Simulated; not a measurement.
Values are calculated unless marked as measured or tabulated.
Co2+, 25 electrons, occupied as [Ne] 3s1.75 3p6 3d7 4p0.25 (fractional occupations, a model configuration).

Level of theory: Dirac Kohn-Sham, RPBE, spin-unpolarised, spherical densities, point nucleus; open shells are shared between the two j in proportion to 2j + 1 (a radial shooting solver on a logarithmic mesh with Libxc functionals).

Energy parts (Ry):
part                       energy
total                 -2782.89824
kinetic                2824.69826
electron-nucleus      -6633.90530
Hartree                1144.34094
exchange-correlation   -118.03214

Orbitals (lengths in bohr, moments of r in powers of bohr; <r^-3> diverges for s and p1/2; r(90%) holds 90 % of the orbital's charge):
| orbital | occ. | eigenvalue (Ry) | <r^-3> | r(90%) |
|---|---|---|---|---|
| 1s1/2 | 2 | -559.6964 | - | 0.100 |
| 2s1/2 | 2 | -67.65974 | - | 0.396 |
| 2p1/2 | 2 | -58.89224 | - | 0.365 |
| 2p3/2 | 4 | -57.80225 | 535.3 | 0.370 |
| 3s1/2 | 1.75 | -9.10973 | - | 1.16 |
| 3p1/2 | 2 | -6.49104 | - | 1.24 |
| 3p3/2 | 4 | -6.35461 | 67.48 | 1.26 |
| 3d3/2 | 2.8 | -2.14586 | 6.312 | 1.71 |
| 3d5/2 | 4.2 | -2.13085 | 6.188 | 1.72 |
| 4p1/2 | 0.0833333 | -1.13483 | - | 4.32 |
| 4p3/2 | 0.166667 | -1.12505 | 4.878 | 4.36 |

The highest occupied level is 4p3/2 at -15.307 eV. The density falls to 0.001 e/bohr^3 at r = 3.26 bohr.

The run behind this took 0.09 s of wall time on one thread (processor not recorded).
